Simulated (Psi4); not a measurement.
Interaction energy at the lowest point of the other level's approach curve of weakly bound pairs, at PBE and at SAPT0.

Values in kJ/mol, from Psi4. Where two bases are given, the first is that of PBE. SAPT0 is a level with its own limits. The orientations were chosen at GFN2-xTB, which favours that level's own wells.

| system | basis | PBE | SAPT0 | PBE − SAPT0 |
|---|---|---|---|---|
| O=C=S.[GeH4] singlet | def2-TZVP / jun-cc-pVDZ | -0.9 | -2.1 | 1.2 |
| CC.O=S=O singlet | def2-TZVP / jun-cc-pVDZ | -1.1 | -2.2 | 1.1 |
| CC(C)=O.O=S=O singlet | def2-TZVP / jun-cc-pVDZ | -15.0 | -30.2 | 15.2 |
| CCC.O[SiH3] singlet | def2-TZVP / jun-cc-pVDZ | -4.0 | -4.5 | 0.5 |
| CC.O=C=S singlet | def2-TZVP / jun-cc-pVDZ | -0.8 | -2.2 | 1.5 |
| ClCl.[SiH3][SiH3] singlet | def2-TZVP / jun-cc-pVDZ | -1.1 | -0.9 | -0.2 |
| F[Si](F)(F)F.O=S=O singlet | def2-TZVP / jun-cc-pVDZ | -2.3 | -9.0 | 6.7 |
| FF.[SiH4] singlet | def2-TZVP / jun-cc-pVDZ | -0.9 | -0.5 | -0.4 |
| F[Si](F)(F)F.N#N singlet | def2-TZVP / jun-cc-pVDZ | -1.8 | -2.7 | 1.0 |
| C.FC(F)(F)F singlet | def2-TZVP / jun-cc-pVDZ | -1.0 | -1.3 | 0.3 |

The mean difference from SAPT0 is 2.7 kJ/mol (median 1.0) and the mean absolute one 2.8 kJ/mol (median 1.0); PBE lies above in 8 and below in 2 of 10 cases. It is closest for ClCl.[SiH3][SiH3] singlet (-0.2), C.FC(F)(F)F singlet (0.3), FF.[SiH4] singlet (-0.4) and furthest off for CC(C)=O.O=S=O singlet (15.2), F[Si](F)(F)F.O=S=O singlet (6.7), CC.O=C=S singlet (1.5).
